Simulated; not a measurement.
Reactions of C3H7FO2 (`COC(C)(O)F`).

Isolated molecules relaxed with PBE0-D4/def2-TZVP; ΔE leaves out vibrations. CCSD(T)/CBS adds triple-zeta CCSD(T) − MP2 to the extrapolated MP2 energy (def2 sets, frozen cores). This one scheme is used for every species, atoms too. DFT in def2-TZVPP. B3LYP here is the variant with VWN-RPA as its local correlation; programs differ in this. No spin–orbit coupling; open shells (•) take unrestricted orbitals. Spin–orbit coupling would lower the free atoms: a little for C, F, O. Elements past krypton have def2 core potentials. For Cd, Ga, Se outer-core shells are correlated without core-valence functions, so the limit isn't a true one: a few kJ/mol of doubt a bond, and 10 to 20 or more in all where bonds break to atoms. Scalar relativity is left out up to krypton. Each species was taken in one conformer, which may not be the lowest. Close contacts that the SMILES don't draw, and that count in the energies: Ga···S 2.62 Å in `S[CH2][GaH2]`; S···Ga 2.67 Å in `[CH3][GaH][CH2]S`.

| reaction | B3LYP-D4 (eV) | PBE-D4 (eV) | CCSD(T)/CBS(def2) (eV) |
| --- | --- | --- | --- |
| `COC(C)(O)F` + `S[CH2][GaH2]` → `[CH3][GaH][CH2]S` + `CC(O)(O)F` | -0.84 | -0.87 | -0.92 |
| `COC(C)(O)F` → 3 C• + F• + 7 H• + 2 O• | 52.97 | 54.56 | 53.17 |
| `COC(C)(O)F` + H–F → `COC(O)(F)F` + CH₄ | -0.16 | -0.15 | 0.00 |
| `COC(C)(O)F` + H₂ → `COC(C)F` + H₂O | -0.54 | -0.50 | -0.57 |
| `COC(C)(O)F` → `OCC(O)CF` | 0.53 | 0.53 | 0.49 |
| `COC(C)(O)F` + `C[N](C)[Cd][SH]` → `C[S][Cd][N](C)C` + `CC(O)(O)F` | -0.26 | -0.31 | -0.27 |
| `COC(C)(O)F` + HCl → `COC(C)(F)Cl` + H₂O | 0.32 | 0.27 | 0.29 |
| `COC(C)(O)F` → `[CH2]` (triplet) + `CC(O)(O)F` | 3.93 | 4.03 | 3.97 |
| `COC(C)(O)F` + H₂Se → `CC(O)(F)[SeH]` + CH₃OH | 0.27 | 0.20 | 0.27 |
| `COC(C)(O)F` + H–F → `CC(O)(F)F` + CH₃OH | -0.06 | -0.06 | 0.04 |

Largest T1 diagnostic: 0.014, for `C[N](C)[Cd][SH]`.

Wall-clock times of runs on species here (2 to 15 atoms): PBE-D4/def2-TZVPP single point (20 runs), 0.1 to 6.5 s each on 2 to 4 threads, plus one NVIDIA H100 GPU for 4 of the runs; PBE0-D4/def2-TZVP vibrational analysis (15 runs), 0.15 s to 8.4 min each on 2 to 4 threads, plus one NVIDIA H100 GPU for one of the runs. They ran on various AMD EPYC, Arm Neoverse and Intel Xeon processors (where recorded). Some hosts and some GPUs were shared, so the times are rough. The program was a development build.
